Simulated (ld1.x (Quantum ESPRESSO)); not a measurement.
Np (Z = 93): TM semilocal pseudisation with PBE, scalar-relativistic reference atom.

```
Element                 : neptunium
Generator               : ld1.x (Quantum ESPRESSO) 7.5
Type                    : norm-conserving Troullier–Martins (semilocal form)
Functional              : PBE
Relativity              : scalar-relativistic
Frozen core             : [Xe] 4f14 5d10
Valence charge          : 15
Reference configuration : 5f4 6s2 6p6 6d1 7s2 7p0
Partial waves           : 6s (bound): rc 2.20 bohr; 6p (bound): rc 3.05 bohr; 6d (bound): rc 3.95 bohr; 5f (bound): rc 1.50 bohr
Local potential         : the f channel
Core correction         : none
```

Occupied shells without a wave of their own: 7s. They enter only through the test configuration that unscreens the potential.

Question: Is a potential produced?

Answer: No. ld1.x (Quantum ESPRESSO) 7.5 stopped with "run_pseudo: Errors in PS-KS equation": the pseudo-atom solver did not find the valence states with the expected number of nodes, which is the usual sign of a ghost state. Before that it printed "Warning: n=2, l=0 expected 1 nodes, found 0".

Timing: the run behind this lasted 1.5 s of wall time on one thread (processor not recorded).
